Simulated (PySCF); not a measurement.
Labels have come off several samples. The candidates:

A. CF3C(O)NHCH3 (SMILES CNC(=O)C(F)(F)F)
B. `InChI=1S/C6H10FN/c1-3-5-8(2)6-4-7/h3-4,6H,1,5H2,2H3/b6-4+`
C. (trifluorovinyl)benzene (SMILES FC(F)=C(F)c1ccccc1)
D. SMILES N#Cc1ccc(Cl)[nH]1

Spectrum 1. ¹H NMR (400 MHz, computed): δ 7.71 (br s, 1H), 7.09 (m, 1H), 6.35 (m, 1H). ¹³C{¹H} NMR (computed): δ 128.7 (CH), 127.9 (C), 117.8 (C), 114.6 (CH), 105.0 (C).

Spectrum 2. ¹H NMR (400 MHz, computed): δ 7.91 (m, 2H), 7.77 (m, 2H), 7.63 (m, 1H). ¹³C{¹H} NMR (computed): δ 170.1 (C), 139.2 (C), 134.6 (CH), 134.1 (CH), 132.8 (C), 128.9 (CH).

Spectrum 3. ¹H NMR (400 MHz, computed): δ 5.00 (br, 1H), 3.20 (d, 3H). ¹³C{¹H} NMR (computed): δ 159.5 (C), 126.3 (C), 26.7 (CH3).

Spectrum 4. ¹H NMR (400 MHz, computed): δ 6.55 (m, 1H), 6.49 (m, 1H), 6.10 (m, 1H), 5.48 (m, 1H), 5.44 (m, 1H), 3.54 (d, 2H), 2.38 (s, 3H). ¹³C{¹H} NMR (computed): δ 144.4 (CH), 141.0 (CH), 132.3 (CH), 124.0 (CH2), 65.7 (CH2), 36.6 (CH3).

Computed data (PySCF 2.14.0 with density-fitted response routines): structure optimised with GFN2-xTB, PBE0/pcSseg-1 with gauge-including orbitals. Non-relativistic, rapidly exchanging positions averaged, a single conformation, isolated molecule.

δ = σ(ref) − σ, references computed at the same level: ¹H, ¹³C against TMS. Splittings of carbon signals by F and P are missing where no couplings were computed. Where no couplings were computed, multiplicities follow the n + 1 count of equivalent neighbours, and m marks all less simple cases (inequivalent or close neighbours, rings, F or P nearby). Acid and N–H amide carbonyl carbons lie up to 10 ppm further downfield in solution (hydrogen bonding). Shifts are as computed. Against solution values, carbons near 30 ppm lie about +3 ppm off and those near 130 ppm about +5 ppm; carbons on Cl a further +6 ppm. Of 1211 compounds with measured shifts, 218 miss one by over three times the rms of a fit or turn the order of signals round; such compounds aren't used in these exercises. Carbons bonded to Cl come out too deshielded. OH and NH positions are gas-phase values without hydrogen bonding to other molecules.

Question: Which spectrum belongs to which compound?

Answer: 1–D, 2–C, 3–A, 4–B.

- Spectrum 1 (D): 5 ¹³C signals; δC 128.7 is an aromatic CH; δC 117.8 is a nitrile carbon.
- Spectrum 2 (C): 6 ¹³C signals; δC 139.2 is a fully substituted alkene carbon; δC 134.6 is an aromatic CH.
- Spectrum 3 (A): 3 ¹³C signals; δC 159.5 is an amide carbonyl carbon; δC 126.3 is a CF3 carbon.
- Spectrum 4 (B): 6 ¹³C signals; δC 144.4 is an alkene CH; δC 132.3 is an alkene carbon bearing nitrogen.

Timing: 4 timed runs behind this (PBE0/pcSseg-1 NMR shielding; inputs of 11 to 18 atoms) took 17 s to 1.8 min of wall time each, on one thread of Intel Xeon Platinum 8488C or Intel Xeon at 2.5 GHz (where recorded). Some hosts were shared, so the times are rough.
